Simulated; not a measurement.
Program: an electronic-structure code.

The input (input.yaml):

```yaml
crystal:
  lattice:
    - [10.86, 0.0, 0.0]
    - [0.0, 10.86, 0.0]
    - [0.0, 0.0, 10.86]
  atoms:
    - { symbol: Si, position: [0.49986696, -0.00089337, -0.00030961] }
    - { symbol: Si, position: [0.62489151, 0.12497325, 0.12463472] }
    - { symbol: Si, position: [0.74916128, 0.25082532, -0.00066364] }
    - { symbol: Si, position: [0.87501598, 0.37508899, 0.12464025] }
    - { symbol: Si, position: [0.75022669, -0.00026487, 0.25007073] }
    - { symbol: Si, position: [0.87523211, 0.12469072, 0.37510258] }
    - { symbol: Si, position: [0.00099181, -0.00113648, -0.00046673] }
    - { symbol: Si, position: [0.12563856, 0.12445885, 0.12472126] }
    - { symbol: Si, position: [0.25051842, 0.25043696, -0.0002395] }
    - { symbol: Si, position: [0.37587004, 0.37753231, 0.12236707] }
    - { symbol: Si, position: [0.49269363, 0.50715078, -0.00709012], spin: 0.16 }
    - { symbol: Si, position: [0.62235735, 0.62412201, 0.12227668] }
    - { symbol: Si, position: [0.74955259, 0.749387, -0.00026678] }
    - { symbol: Si, position: [0.87546943, 0.87424459, 0.12479841] }
    - { symbol: Si, position: [0.25079458, -0.00136958, 0.24919152] }
    - { symbol: Si, position: [0.37521648, 0.12458912, 0.3750796] }
    - { symbol: Si, position: [0.49959078, 0.25052879, 0.24914842] }
    - { symbol: Si, position: [0.62473359, 0.37513136, 0.3748158] }
    - { symbol: Si, position: [0.74926865, 0.50027764, 0.24906008] }
    - { symbol: Si, position: [0.87529918, 0.62466078, 0.37498189] }
    - { symbol: Si, position: [0.49951783, -0.00124204, 0.50119113] }
    - { symbol: Si, position: [0.62482392, 0.12458375, 0.6254739] }
    - { symbol: Si, position: [0.7501564, 0.24973833, 0.49998477] }
    - { symbol: Si, position: [0.87539399, 0.37501282, 0.62549203] }
    - { symbol: Si, position: [0.74922919, -0.00123204, 0.75062408] }
    - { symbol: Si, position: [0.87506642, 0.12475346, 0.87510093] }
    - { symbol: Si, position: [0.00088474, 0.50008042, -0.00032233] }
    - { symbol: Si, position: [0.12820058, 0.62541706, 0.12210826] }
    - { symbol: Si, position: [0.25755133, 0.74254776, -0.00742043], spin: 0.16 }
    - { symbol: Si, position: [0.37457664, 0.87188911, 0.12220348] }
    - { symbol: Si, position: [0.00017654, 0.2496618, 0.25003522] }
    - { symbol: Si, position: [0.12550294, 0.37515062, 0.37525165] }
    - { symbol: Si, position: [0.25059431, 0.50013442, 0.24946922] }
    - { symbol: Si, position: [0.37524978, 0.62475502, 0.3751992] }
    - { symbol: Si, position: [0.49980458, 0.74939132, 0.249455] }
    - { symbol: Si, position: [0.62475693, 0.87442238, 0.37530568] }
    - { symbol: Si, position: [0.00023259, -0.0003464, 0.50010938] }
    - { symbol: Si, position: [0.12570062, 0.1249077, 0.62540221] }
    - { symbol: Si, position: [0.25081786, 0.25063799, 0.50084817] }
    - { symbol: Si, position: [0.37453023, 0.37749467, 0.62784822] }
    - { symbol: Si, position: [0.49988751, 0.5001004, 0.50080105] }
    - { symbol: Si, position: [0.62255675, 0.62547434, 0.62779571] }
    - { symbol: Si, position: [0.74940145, 0.74914445, 0.50078998] }
    - { symbol: Si, position: [0.87501767, 0.87425734, 0.62546338] }
    - { symbol: Si, position: [0.25062864, -0.00091626, 0.75050022] }
    - { symbol: Si, position: [0.37520634, 0.12483141, 0.87515031] }
    - { symbol: Si, position: [0.49979958, 0.25043993, 0.75041863] }
    - { symbol: Si, position: [0.62218578, 0.3777866, 0.87574169] }
    - { symbol: Si, position: [0.74957534, 0.50013597, 0.75040107] }
    - { symbol: Si, position: [0.87523252, 0.62477242, 0.87510875] }
    - { symbol: Si, position: [0.00130289, 0.74898278, 0.24915359] }
    - { symbol: Si, position: [0.12564326, 0.87421239, 0.37500488] }
    - { symbol: Si, position: [0.00111506, 0.5003203, 0.50110146] }
    - { symbol: Si, position: [0.12811743, 0.62395268, 0.62807268] }
    - { symbol: Si, position: [0.25063018, 0.74928197, 0.50094638] }
    - { symbol: Si, position: [0.37601533, 0.8716978, 0.6282007] }
    - { symbol: Si, position: [0.00109568, 0.2504886, 0.75064057] }
    - { symbol: Si, position: [0.12789809, 0.3774604, 0.8744101] }
    - { symbol: Si, position: [0.25767393, 0.50690942, 0.75761984], spin: 0.16 }
    - { symbol: Si, position: [0.49307879, 0.74202387, 0.75757492], spin: 0.16 }
    - { symbol: Si, position: [0.62236481, 0.87190443, 0.87442567] }
    - { symbol: Si, position: [0.00090215, 0.7493464, 0.75047026] }
    - { symbol: Si, position: [0.12792286, 0.87204542, 0.87578404] }
magnetization:
  spin_polarized: true
total_charge: -1
basis:
  ecutwfc: 420.0
kpoints:
  mp_grid: { grid: [1, 1, 1] }
hamiltonian:
  xc: pbe
  pseudopotentials: { kind: paw, paw: { folder: soft_1 } }
scf:
  occupations: { method: gaussian, width: 0.02 }
  lower_state_search: "off"
  max_iter: 3
neb:
  images: 3
  f_tol: 0.4
  max_iterations: 8
  order_check: false
  final_atoms:
    - { symbol: Si, position: [0.50066881, -0.00275129, -0.00275116] }
    - { symbol: Si, position: [0.62441121, 0.12407895, 0.12407906] }
    - { symbol: Si, position: [0.74963761, 0.24972813, -0.00036252] }
    - { symbol: Si, position: [0.87500832, 0.3749914, 0.1250086] }
    - { symbol: Si, position: [0.74963758, -0.00036242, 0.24972841] }
    - { symbol: Si, position: [0.87500861, 0.12500861, 0.37499139] }
    - { symbol: Si, position: [-0.00027187, -0.00036239, -0.00036252] }
    - { symbol: Si, position: [0.1249914, 0.12500832, 0.1250086] }
    - { symbol: Si, position: [0.25036239, 0.25027145, -0.00036239] }
    - { symbol: Si, position: [0.37558857, 0.3759208, 0.1240792] }
    - { symbol: Si, position: [0.49933072, 0.50275119, -0.00275119] }
    - { symbol: Si, position: [0.62469796, 0.62530173, 0.12440087] }
    - { symbol: Si, position: [0.74724871, 0.75066881, -0.00275116] }
    - { symbol: Si, position: [0.87407895, 0.87441121, 0.12407906] }
    - { symbol: Si, position: [0.25036252, -0.00036239, 0.25027187] }
    - { symbol: Si, position: [0.37558917, 0.12407947, 0.37592053] }
    - { symbol: Si, position: [0.50000034, 0.25000027, 0.24999973] }
    - { symbol: Si, position: [0.62441121, 0.37592094, 0.37592105] }
    - { symbol: Si, position: [0.74963761, 0.50036252, 0.25027187] }
    - { symbol: Si, position: [0.87407947, 0.62558917, 0.37592053] }
    - { symbol: Si, position: [0.49933098, -0.00275105, 0.50275105] }
    - { symbol: Si, position: [0.62469811, 0.12440069, 0.62530189] }
    - { symbol: Si, position: [0.74963758, 0.25027159, 0.50036242] }
    - { symbol: Si, position: [0.87407895, 0.37592094, 0.62558879] }
    - { symbol: Si, position: [0.74724895, -0.00275105, 0.75066902] }
    - { symbol: Si, position: [0.87407947, 0.12407947, 0.87441083] }
    - { symbol: Si, position: [0.00027145, 0.50036239, -0.00036239] }
    - { symbol: Si, position: [0.1259208, 0.62558857, 0.1240792] }
    - { symbol: Si, position: [0.25275119, 0.74933072, -0.00275119] }
    - { symbol: Si, position: [0.37530173, 0.87469796, 0.12440087] }
    - { symbol: Si, position: [5.0e-08, 0.25000005, 0.24999995] }
    - { symbol: Si, position: [0.1249914, 0.3749914, 0.37499168] }
    - { symbol: Si, position: [0.25036239, 0.50036239, 0.24972855] }
    - { symbol: Si, position: [0.37530197, 0.62530197, 0.3755992] }
    - { symbol: Si, position: [0.50000005, 0.75000005, 0.25000002] }
    - { symbol: Si, position: [0.62469811, 0.87469811, 0.37559931] }
    - { symbol: Si, position: [0.00027159, -0.00036242, 0.50036242] }
    - { symbol: Si, position: [0.12592094, 0.12407895, 0.62558879] }
    - { symbol: Si, position: [0.25036252, 0.24972813, 0.50036239] }
    - { symbol: Si, position: [0.37530173, 0.37559913, 0.62530204] }
    - { symbol: Si, position: [0.50066881, 0.50275116, 0.50275129] }
    - { symbol: Si, position: [0.61751957, 0.63248051, 0.63248043] }
    - { symbol: Si, position: [0.74724895, 0.74933098, 0.50275105] }
    - { symbol: Si, position: [0.87440069, 0.87469811, 0.62530189] }
    - { symbol: Si, position: [0.25275116, -0.00275129, 0.74933119] }
    - { symbol: Si, position: [0.37530197, 0.1244008, 0.87469803] }
    - { symbol: Si, position: [0.50000005, 0.24999998, 0.74999995] }
    - { symbol: Si, position: [0.62469796, 0.37559913, 0.87469827] }
    - { symbol: Si, position: [0.74724871, 0.50275116, 0.74933119] }
    - { symbol: Si, position: [0.8744008, 0.62530197, 0.87469803] }
    - { symbol: Si, position: [2.7e-07, 0.75000034, 0.24999973] }
    - { symbol: Si, position: [0.12592094, 0.87441121, 0.37592105] }
    - { symbol: Si, position: [-0.00027187, 0.50036252, 0.50036239] }
    - { symbol: Si, position: [0.12559913, 0.62530173, 0.62530204] }
    - { symbol: Si, position: [0.25275116, 0.75066881, 0.50275129] }
    - { symbol: Si, position: [0.38248051, 0.86751957, 0.63248043] }
    - { symbol: Si, position: [2.7e-07, 0.25000027, 0.74999966] }
    - { symbol: Si, position: [0.1259208, 0.3759208, 0.87441143] }
    - { symbol: Si, position: [0.25275119, 0.50275119, 0.75066928] }
    - { symbol: Si, position: [0.38248105, 0.63248105, 0.86751895] }
    - { symbol: Si, position: [0.61751957, 0.86751957, 0.86751949] }
    - { symbol: Si, position: [-2.0e-08, 0.75000005, 0.74999995] }
    - { symbol: Si, position: [0.12559913, 0.87469796, 0.87469827] }
```

Launched with:

```bash
$ dft run input.yaml --threads 4 --pin off --max-ram 10240MiB --backend cpu --events-out ev --progress --plain --runs-dir out
```

Problem. Does this input run?

Solution. The run did not converge.

```
[...]
Error: did not converge after 3 iterations: dr2 = 2.09e-1 (threshold 1.00e-7), under the density mixer `msr1`, which `scf.mixing.algorithm: auto` chose by the deck's other keys (type `scf.mixing.algorithm: msr1` to keep it); raise `scf.max_iter`, which need not help a stalled SCF, or adjust the mixing (`scf.mixing`) or, under a smearing, its width (`scf.occupations.width`, in either direction: another width is another result); this run sums exchange and correlation on more points than the dense …
```

Time and hardware: the run behind this (63 atoms in its input, 3 SCF iterations) lasted 6.5 s of wall time on 4 threads of Arm Neoverse V1, with a peak memory of 1.5 GiB. The host was shared, and the program was a development build.
